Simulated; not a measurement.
`[CH3][AlH][CH]1CC1` + NH₃ → `[NH2][AlH][CH]1CC1` + CH₄  (ligand exchange at the Al–C bond)

Calculated with an electronic-structure code (gas phase, PBE0-D4/def2-TZVP geometries, no zero-point term in ΔE). CCSD(T)/CBS adds triple-zeta CCSD(T) − MP2 to the extrapolated MP2 energy (def2 sets, frozen cores). This one scheme is used for every species. One conformer a species, not always the lowest.

```csv
species,CCSD(T)/CBS(def2) energy (Eh)
`[CH3][AlH][CH]1CC1`,-399.61225
NH₃,-56.50880
`[NH2][AlH][CH]1CC1`,-415.69758
CH₄,-40.46206
```

(1) Work out ΔE.

Largest T1 diagnostic among the species: 0.010.

## Answers

(1) ΔE = (-415.69758) + (-40.46206) − (-399.61225) − (-56.50880) = -0.03859 Eh = -101.3 kJ/mol.

In def2-TZVPP, CCSD(T) changes the Hartree–Fock value by +7.5 kJ/mol (the triples alone add +0.9 kJ/mol) and MP2 changes it by +5.7 kJ/mol.

Wall times of runs on species here: CCSD(T)/def2-TZVPP single point (4 runs), 0.55 s to 4.1 min each. They ran on 2 to 4 threads of various AMD EPYC and Arm Neoverse processors (where recorded). Some shared hosts; development build.
